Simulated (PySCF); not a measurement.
PySCF input (TPSS/def2-TZVPD):

```python
from pyscf import gto, scf, dft

mol = gto.M(
    atom='''
    B    -0.00000000   -0.00000000   -1.79722629
    I     0.00000000    0.00000000    0.16954965
    ''',
    basis='def2-tzvpd',
    ecp='def2-tzvp',
    charge=1,
    spin=1,
    symmetry='C2v',
    verbose=4,
)

mf = dft.UKS(mol, xc='tpss').density_fit(auxbasis='def2-universal-jkfit')
mf.grids.level = 3
mf.conv_tol = 1e-9
mf.max_cycle = 100
mf.max_memory = 1500
mf.kernel()
if not mf.converged:
    mf = mf.newton()
    mf.kernel(mf.make_rdm1())
mf.analyze()
```

End of the output:

```
Extra cycle  E= -322.042991020335  delta_E= 1.82e-12  |g|= 1.45e-06  |ddm|= 2.4e-06
converged SCF energy = -322.042991020335  <S^2> = 0.76457825  2S+1 = 2.0145255
**** SCF Summaries ****
Total Energy =                        -322.042991020334512
Nuclear Repulsion Energy =              33.632276061400269
One-electron Energy =                 -608.758018589954986
Two-electron Energy =                  253.082751508220241
Two-electron Coulomb Energy =          278.909735824830420
DFT Exchange-Correlation Energy =      -25.826984316610179
HOMO-LUMO gap [eV] =                     2.651375544106126
Wave-function symmetry = A1
alpha occupancy for each irrep:     A1   A2   B1   B2
                                     8    1    3    3
beta  occupancy for each irrep:     A1   A2   B1   B2
                                     7    1    3    3
**** MO energy ****
alpha MO #1 (A1 #1), energy= -7.01104899110778 occ= 1
alpha MO #2 (A1 #2), energy= -6.94954724479675 occ= 1
alpha MO #3 (A1 #3), energy= -5.00431925856296 occ= 1
alpha MO #4 (B1 #1), energy= -4.99694649020547 occ= 1
alpha MO #5 (B2 #1), energy= -4.99694649020548 occ= 1
alpha MO #6 (A1 #4), energy= -2.12116395147351 occ= 1
alpha MO #7 (B1 #2), energy= -2.11734891842375 occ= 1
alpha MO #8 (B2 #2), energy= -2.11734891842376 occ= 1
alpha MO #9 (A1 #5), energy= -2.11096760348439 occ= 1
alpha MO #10 (A2 #1), energy= -2.11096528072865 occ= 1
alpha MO #11 (A1 #6), energy= -0.957393254339502 occ= 1
alpha MO #12 (A1 #7), energy= -0.688884513508047 occ= 1
alpha MO #13 (B1 #3), energy= -0.541052733826223 occ= 1
alpha MO #14 (B2 #3), energy= -0.541052733826224 occ= 1
alpha MO #15 (A1 #8), energy= -0.534073307198352 occ= 1
alpha MO #16 (B1 #4), energy= -0.380482288329583 occ= 0
alpha MO #17 (B2 #4), energy= -0.380482288329584 occ= 0
alpha MO #18 (A1 #9), energy= -0.230237745860238 occ= 0
alpha MO #19 (A1 #10), energy= -0.167195277440923 occ= 0
alpha MO #20 (A1 #11), energy= -0.123447045193908 occ= 0
alpha MO #21 (A2 #2), energy= -0.123446938684589 occ= 0
alpha MO #22 (B1 #5), energy= -0.112623381034874 occ= 0
alpha MO #23 (B2 #5), energy= -0.112623381034876 occ= 0
alpha MO #24 (A1 #12), energy= -0.104677579930905 occ= 0
alpha MO #25 (A1 #13), energy= -0.0863891076008683 occ= 0
alpha MO #26 (B1 #6), energy= -0.070058604880308 occ= 0
alpha MO #27 (B2 #6), energy= -0.0700586048803036 occ= 0
alpha MO #28 (B1 #7), energy= -0.0361098091048424 occ= 0
alpha MO #29 (B2 #7), energy= -0.0361098091048451 occ= 0
alpha MO #30 (A1 #14), energy= -0.00982327762406381 occ= 0
alpha MO #31 (A1 #15), energy= -0.00803339349874647 occ= 0
alpha MO #32 (A2 #3), energy= -0.00803334487101148 occ= 0
alpha MO #33 (A1 #16), energy= 0.017520235947484 occ= 0
alpha MO #34 (B1 #8), energy= 0.0313357013790423 occ= 0
alpha MO #35 (B2 #8), energy= 0.0313357013790325 occ= 0
alpha MO #36 (A1 #17), energy= 0.0335119227731964 occ= 0
alpha MO #37 (A1 #18), energy= 0.0784756797341384 occ= 0
alpha MO #38 (A1 #19), energy= 0.11518686381797 occ= 0
alpha MO #39 (A2 #4), energy= 0.115187295617258 occ= 0
alpha MO #40 (B1 #9), energy= 0.132701388472295 occ= 0
alpha MO #41 (B2 #9), energy= 0.13270138847229 occ= 0
alpha MO #42 (B1 #10), energy= 0.160080559915756 occ= 0
alpha MO #43 (B2 #10), energy= 0.160080559915725 occ= 0
alpha MO #44 (A1 #20), energy= 0.179239157203488 occ= 0
alpha MO #45 (A1 #21), energy= 0.245301120091945 occ= 0
alpha MO #46 (A1 #22), energy= 0.27462088001964 occ= 0
alpha MO #47 (A2 #5), energy= 0.274620979698224 occ= 0
alpha MO #48 (B1 #11), energy= 0.305549687595889 occ= 0
alpha MO #49 (B2 #11), energy= 0.305549687595899 occ= 0
alpha MO #50 (A1 #23), energy= 0.392116554462289 occ= 0
alpha MO #51 (A1 #24), energy= 0.540218905452501 occ= 0
alpha MO #52 (B1 #12), energy= 0.542851530913461 occ= 0
alpha MO #53 (B2 #12), energy= 0.54285153091346 occ= 0
alpha MO #54 (A1 #25), energy= 0.564460041432543 occ= 0
alpha MO #55 (A2 #6), energy= 0.564466743595842 occ= 0
alpha MO #56 (A1 #26), energy= 0.630158608756721 occ= 0
alpha MO #57 (B1 #13), energy= 0.631393409307564 occ= 0
alpha MO #58 (B2 #13), energy= 0.631393409307558 occ= 0
alpha MO #59 (B1 #14), energy= 0.743073925805594 occ= 0
alpha MO #60 (B2 #14), energy= 0.743073925805592 occ= 0
alpha MO #61 (A1 #27), energy= 0.826704067578443 occ= 0
alpha MO #62 (A1 #28), energy= 0.927604237520549 occ= 0
alpha MO #63 (B1 #15), energy= 1.03288616866715 occ= 0
alpha MO #64 (B2 #15), energy= 1.03288616866719 occ= 0
alpha MO #65 (A1 #29), energy= 1.11956118604741 occ= 0
alpha MO #66 (B1 #16), energy= 1.16685187517357 occ= 0
alpha MO #67 (B2 #16), energy= 1.16685187517356 occ= 0
alpha MO #68 (A1 #30), energy= 1.19099619846167 occ= 0
alpha MO #69 (A2 #7), energy= 1.19100105136285 occ= 0
alpha MO #70 (A1 #31), energy= 1.28042135259527 occ= 0
alpha MO #71 (B1 #17), energy= 1.39969801203307 occ= 0
alpha MO #72 (B2 #17), energy= 1.39969801203307 occ= 0
alpha MO #73 (A1 #32), energy= 1.46498760343927 occ= 0
alpha MO #74 (A2 #8), energy= 1.4649899584773 occ= 0
alpha MO #75 (B1 #18), energy= 1.57002252220691 occ= 0
alpha MO #76 (B2 #18), energy= 1.57002252220691 occ= 0
alpha MO #77 (A2 #9), energy= 1.5794764656594 occ= 0
alpha MO #78 (A1 #33), energy= 1.57948657869921 occ= 0
alpha MO #79 (A1 #34), energy= 1.76345622203909 occ= 0
alpha MO #80 (B1 #19), energy= 1.87839241522861 occ= 0
alpha MO #81 (B2 #19), energy= 1.87839241522862 occ= 0
alpha MO #82 (A1 #35), energy= 2.42714442381909 occ= 0
alpha MO #83 (B1 #20), energy= 2.68429439098723 occ= 0
alpha MO #84 (B2 #20), energy= 2.68429439098723 occ= 0
alpha MO #85 (A1 #36), energy= 2.73693874505017 occ= 0
alpha MO #86 (A2 #10), energy= 2.73697484614275 occ= 0
alpha MO #87 (B1 #21), energy= 2.93867795803031 occ= 0
alpha MO #88 (B2 #21), energy= 2.93867795803032 occ= 0
alpha MO #89 (A1 #37), energy= 3.06865085827516 occ= 0
alpha MO #90 (A1 #38), energy= 4.24942607488438 occ= 0
alpha MO #91 (A1 #39), energy= 13.1321456523334 occ= 0
alpha MO #92 (B1 #22), energy= 34.1534549260085 occ= 0
alpha MO #93 (B2 #22), energy= 34.1534549260085 occ= 0
alpha MO #94 (A1 #40), energy= 34.393819389327 occ= 0
alpha MO #95 (A1 #41), energy= 42.5872172381038 occ= 0
alpha MO #96 (A1 #42), energy= 117.836432721191 occ= 0
beta  MO #1 (A1 #1), energy= -6.99566247768267 occ= 1
beta  MO #2 (A1 #2), energy= -6.94921721233052 occ= 1
beta  MO #3 (A1 #3), energy= -5.00300492902106 occ= 1
beta  MO #4 (B1 #1), energy= -4.99713422066322 occ= 1
beta  MO #5 (B2 #1), energy= -4.99713422066323 occ= 1
beta  MO #6 (A1 #4), energy= -2.11962146774376 occ= 1
[...]
```
